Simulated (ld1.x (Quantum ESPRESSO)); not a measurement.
# Os: TM pseudisation with LDA (PZ), scalar-relativistic reference atom.

ld1.x (Quantum ESPRESSO) 7.5 was run on this input:

```
&input
   title='Os', zed=76., rel=1, dft='PZ', iswitch=3,
   config='[Xe] 4f14 5d6 6s1 6p0',
   nld=3, rlderiv=3.10, eminld=-3.0, emaxld=5.0, deld=0.02
 /
 &inputp
   pseudotype=2, tm=.true., lloc=2,
   nlcc=.false.,
   file_pseudopw='Os.UPF', file_wfcaegen='ae.wfc', file_wfcncgen='nc.wfc', file_beta='beta', file_chi='chi'
 /
3
6S  1  0   1.00   0.00  2.40  2.40  0.0
6P  2  1   0.00   0.00  2.85  2.85  0.0
5D  3  2   6.00   0.00  2.05  2.05  0.0
 &test
   configts(1)='5d6 6s1 6p0'
 /
```

Command:

```bash
ld1.x < Os.in > Os.out
```

The program printed (shortened: banner, matrices, multipoles, cross overlaps and the repeated all-electron block are left out):

```
Program LD1 v.7.5
     --------------------------- All-electron run ----------------------------

     Os
     scalar relativistic calculation

     atomic number is 76.00
     dft =PZ   lsd =0 sic =0 latt =0  beta=0.20 tr2=1.0E-14
     Exchange-correlation= PZ
                           (   1   1   0   0   0   0   0)
     mesh =1275 r(mesh) =  98.91557 a.u. xmin = -7.00 dx = 0.01250
     1 Ry =  13.60569312 eV, c = 137.03599908

     n l     nl                  e(Ry)          e(Ha)          e(eV)
     1 0     1S 1( 2.00)     -5426.2578     -2713.1289    -73827.9990
     2 0     2S 1( 2.00)      -945.6161      -472.8080    -12865.7623
     2 1     2P 1( 6.00)      -823.7374      -411.8687    -11207.5188
     3 0     3S 1( 2.00)      -220.4840      -110.2420     -2999.8381
     3 1     3P 1( 6.00)      -184.7059       -92.3529     -2513.0517
     4 0     4S 1( 2.00)       -46.9506       -23.4753      -638.7958
     4 1     4P 1( 6.00)       -35.2120       -17.6060      -479.0836
     3 2     3D 1(10.00)      -144.6836       -72.3418     -1968.5206
     5 0     5S 1( 2.00)        -7.3464        -3.6732       -99.9534
     5 1     5P 1( 6.00)        -4.3501        -2.1751       -59.1866
     4 2     4D 1(10.00)       -20.6412       -10.3206      -280.8377
     4 3     4F 1(14.00)        -4.4400        -2.2200       -60.4098
     5 2     5D 1( 6.00)        -1.0586        -0.5293       -14.4026
     6 0     6S 1( 1.00)        -0.9904        -0.4952       -13.4752
     6 1     6P 1( 0.00)        -0.5371        -0.2685        -7.3074

     final scf error:  3.7E-15 reached in  30 iterations

     Etot =  -34487.319797 Ry,  -17243.659899 Ha, -469223.889795 eV

     Ekin =   38224.274444 Ry,   19112.137222 Ha,  520067.747929 eV
     Encl =  -85453.477235 Ry,  -42726.738618 Ha,-1162653.787554 eV
     Eh   =   13398.140595 Ry,    6699.070297 Ha,  182290.989349 eV
     Exc  =    -656.257600 Ry,    -328.128800 Ha,   -8928.839518 eV

     normalization and overlap integrals

     s(1S/1S) =  1.000000  <r> =   0.0177  <r2> =    0.0004  r(max) =   0.0110
     s(2S/2S) =  1.000000  <r> =   0.0749  <r2> =    0.0066  r(max) =   0.0636
     s(2P/2P) =  1.000000  <r> =   0.0673  <r2> =    0.0055  r(max) =   0.0520
     s(3S/3S) =  1.000000  <r> =   0.1940  <r2> =    0.0431  r(max) =   0.1794
     s(3P/3P) =  1.000000  <r> =   0.1947  <r2> =    0.0439  r(max) =   0.1772
     s(4S/4S) =  1.000000  <r> =   0.4320  <r2> =    0.2107  r(max) =   0.4042
     s(4P/4P) =  1.000000  <r> =   0.4597  <r2> =    0.2404  r(max) =   0.4250
     s(3D/3D) =  1.000000  <r> =   0.1763  <r2> =    0.0364  r(max) =   0.1450
     s(5S/5S) =  1.000000  <r> =   1.0051  <r2> =    1.1347  r(max) =   0.9110
     s(5P/5P) =  1.000000  <r> =   1.1688  <r2> =    1.5479  r(max) =   1.0323
     s(4D/4D) =  1.000000  <r> =   0.4892  <r2> =    0.2771  r(max) =   0.4357
     s(4F/4F) =  1.000000  <r> =   0.5565  <r2> =    0.3822  r(max) =   0.4042
     s(5D/5D) =  1.000000  <r> =   1.7558  <r2> =    3.6625  r(max) =   1.3590
     s(6S/6S) =  1.000000  <r> =   2.7618  <r2> =    8.6042  r(max) =   2.3852
     s(6P/6P) =  1.000000  <r> =   3.6522  <r2> =   15.1305  r(max) =   3.1011

     ------------------------ End of All-electron run ------------------------

     --------------------- Generating NC pseudopotential ---------------------

      Generating local pot.: lloc=2, matching radius rcloc =   2.0500

      Wfc   6S  rcut= 2.385  Using Troullier-Martins method

      Wfc   6P  rcut= 2.841  Using Troullier-Martins method

     ------------------- End of pseudopotential generation -------------------

     Computing logarithmic derivative in   3.08187
     Computing logarithmic derivative in   3.08187
     Computing the partial wave expansion
     R is outside the sphere for l=    0 j= 0.00
     R is outside the sphere for l=    1 j= 0.00
       no projector for channel:   2

     ---------------------- Testing the pseudopotential ----------------------

     Os
     scalar relativistic calculation

     atomic number is 76.00   valence charge is  8.00
     dft =PZ   lsd =0 sic =0 latt =0  beta=0.20 tr2=1.0E-14
     mesh =1275 r(mesh) =  98.91557 xmin = -7.00 dx = 0.01250

     n l     nl             e AE (Ry)        e PS (Ry)    De AE-PS (Ry)
     3 2     5D   1( 6.00)       -1.05857       -1.05857        0.00000
     1 0     6S   1( 1.00)       -0.99041       -0.99041        0.00000
     2 1     6P   1( 0.00)       -0.53709       -0.53709       -0.00000

     eps = 6.2E-15  iter =  9

     Etot =  -34487.319797 Ry,  -17243.659899 Ha, -469223.889795 eV
     Etotps =   -29.197949 Ry,     -14.598975 Ha,    -397.258335 eV

     Ekin =      24.685724 Ry,      12.342862 Ha,     335.866385 eV
     Encl =     -72.807418 Ry,     -36.403709 Ha,    -990.595393 eV
     Ehrt =      23.421566 Ry,      11.710783 Ha,     318.666637 eV
     Ecxc =      -5.112031 Ry,      -2.556015 Ha,     -69.552725 eV
     Epseu=       0.614211 Ry,       0.307105 Ha,       8.356761 eV

     ---------------------- End of pseudopotential test ----------------------
```

Note: ghost states, extra bound levels that the all-electron valence spectrum of the same l lacks: s at -64.2 eV, p at -15.9 eV. A true bound ghost makes a file unfit for plane-wave use.

Generation and configuration tests took about 2.2 s on one core of a shared server CPU.
